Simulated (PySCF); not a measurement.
The PySCF input:
```python
from pyscf import gto, scf, dft

mol = gto.Mole()
mol.atom = '''
    Cl    1.84580219    0.10502188    0.36542902
    C     0.62756750   -0.33863555   -0.77902184
    C    -0.61363959    0.33010290   -0.79364259
    Cl   -1.85199473   -0.10122815    0.33379943
    H     0.79134647   -1.31157673   -1.21145625
    H    -0.76964071    1.29827915   -1.23944078
'''
mol.basis = 'sto-3g'
mol.spin = 2
mol.verbose = 3
mol.build()

mf = dft.UKS(mol)
mf.xc = 'pbe'
mf = mf.density_fit(auxbasis='def2-universal-jkfit')
mf.kernel()
```

**Question.** What does this run give for the <S^2>, dipole moment, HOMO energy, total energy, nuclear repulsion energy?

**Answer.** 
| Item | Value |
|---|---|
| <S^2> | 2.003 |
| dipole moment | 1.38 D |
| HOMO energy | -3.28 eV |
| total energy | -986.2017 Eh |
| nuclear repulsion energy | 178.8139 Eh |

These values belong to the state on which the SCF converged, which isn't shown to be the lowest.
